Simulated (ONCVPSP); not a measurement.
Rh: ONCV pseudisation with PBE, scalar-relativistic reference atom.

```
Element                 : Rh (Z = 45)
Generator               : ONCVPSP 4.0.1
Type                    : optimised norm-conserving Vanderbilt (ONCV)
Functional              : PBE
Relativity              : scalar-relativistic
Frozen core             : [Ar] 3d10
Valence charge          : 17
Reference configuration : 4s2 4p6 4d7 (charge +2)
Partial waves           : 4s: rc 0.95 bohr, ncon 3, nbas 8, qcut 6.2 1/bohr, 1 projector; 4p: rc 1.15 bohr, ncon 4, nbas 8, qcut 6.3 1/bohr, 2 projectors, debl 1.4 Ha; 4d: rc 2.20 bohr, ncon 3, nbas 8, qcut 8.7 1/bohr, 3 projectors, debl 0.4 Ha
Local potential         : polynomial inside 0.80 bohr (lpopt 5, dvloc0 0 Ha)
Core correction         : polynomial model core, fcfact 0.3
```

In the p channel the program set the typed energies aside and used -2.618, 0.250 Ha. In the d channel the program set the typed energies aside and used -0.946, 0.250, 0.650 Ha.

All-electron outer shells of the reference configuration (PBE, scalar-relativistic, ld1.x):

```json
{"shell": "4s", "level (eV)": "-103.45", "outermost node (bohr)": "0.47", "outermost maximum (bohr)": "0.88"}
{"shell": "4p", "level (eV)": "-71.24", "outermost node (bohr)": "0.47", "outermost maximum (bohr)": "0.94"}
{"shell": "4d", "level (eV)": "-25.74", "outermost node (bohr)": "0.46", "outermost maximum (bohr)": "1.13"}
```

Q: What does a ghost test show?

A: Ghosts flagged at negative energy: s at -140.9 eV; no localised positive-energy state flagged. A true bound ghost makes a file unfit for plane-wave use.

Its largest configuration-test error is +12 meV (4s2 4p6 4d6). 1 of 4 tests not solved or not reliable.

The ONCVPSP run behind this needed 3.9 s of wall time on one thread (processor not recorded).
